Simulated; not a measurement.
Reactions of CH3FSeZn, SMILES `[F][Zn][CH2][SeH]`.

Isolated molecules relaxed with PBE0-D4/def2-TZVP; ΔE leaves out vibrations. CBS: MP2 limit from def2 TZ/QZ plus the TZ coupled-cluster correction, frozen cores. This one scheme is used for every species. Double bonds are as drawn, so ΔE can hold a change between cis and trans. DFT in def2-TZVPP. For Ge, Se outer-core shells are correlated without core-valence functions, which leaves a few kJ/mol of doubt a bond. Scalar relativity is left out up to krypton. Each species was taken in one conformer, which may not be the lowest. Close contacts that the SMILES don't draw, and that count in the energies: Se···Al 2.74 Å in `[OH][Al]([F])[CH2][SeH]`.

| reaction | CCSD/CBS(def2) (eV) | PBE-D4 (eV) |
| --- | --- | --- |
| `[F][Zn][CH2][SeH]` + `CC(N)=S` → `CC(=S)[SeH]` + `N[CH2][Zn][F]` | 0.90 | 0.82 |
| `[F][Zn][CH2][SeH]` + `O[SiH3]` → `[F][Zn][O][SiH3]` + `C[SeH]` | -0.65 | -0.45 |
| `[F][Zn][CH2][SeH]` + `CSSC` → `C[S][Zn][F]` + `CSC[SeH]` | -0.67 | -0.53 |
| `[F][Zn][CH2][SeH]` + `CSCO` → `CSC[SeH]` + `O[CH2][Zn][F]` | 0.42 | 0.30 |
| `[F][Zn][CH2][SeH]` + `C#C` → `C#C[SeH]` + `[CH3][Zn][F]` | -0.10 | -0.24 |
| `[F][Zn][CH2][SeH]` + `O/C=C\Cl` → `O/C=C(/Cl)[SeH]` + `[CH3][Zn][F]` | 0.14 | 0.06 |
| `[F][Zn][CH2][SeH]` + H₂Se → `[SeH][SeH]` + `[CH3][Zn][F]` | -0.55 | -0.66 |
| `[F][Zn][CH2][SeH]` + `[OH][Al-]1([F])[O]C(C(F)(F)F)=CC(C(F)(F)F)=[O+]1` → `[F][Zn-]1[O]C(C(F)(F)F)=CC(C(F)(F)F)=[O+]1` + `[OH][Al]([F])[CH2][SeH]` | 1.13 | 1.23 |
| `[F][Zn][CH2][SeH]` + `C[O][GeH3]` → `C[O][GeH2][SeH]` + `[CH3][Zn][F]` | -1.29 | -1.34 |
| `[F][Zn][CH2][SeH]` + `N[SiH2]CBCl` → `[F][Zn][CH2]BCl` + `N[SiH2]C[SeH]` | -0.26 | -0.25 |

(1) Give the CCSD(T)/CBS values in the same order. (Best estimate.)

Largest T1 diagnostic: 0.017, for `[F][Zn][O][SiH3]`.

Results:

(1) The calculation gave: 0.87, -0.62, -0.65, 0.41, -0.11, 0.12, -0.54, 1.12, -1.30, -0.26 eV.

Wall-clock times of runs on species here (3 to 18 atoms): PBE-D4/def2-TZVPP single point (27 runs), 0.4 to 8 s each on 2 to 11 threads, plus one NVIDIA H100 GPU for 2 of the runs; PBE0-D4/def2-TZVP vibrational analysis (19 runs), 4.5 s to 9.3 min each on 2 to 11 threads, plus one NVIDIA H100 GPU for one of the runs. They ran on various AMD EPYC, Arm Neoverse and Intel Xeon processors (where recorded). Some hosts were shared, so the times are rough. The program was a development build.
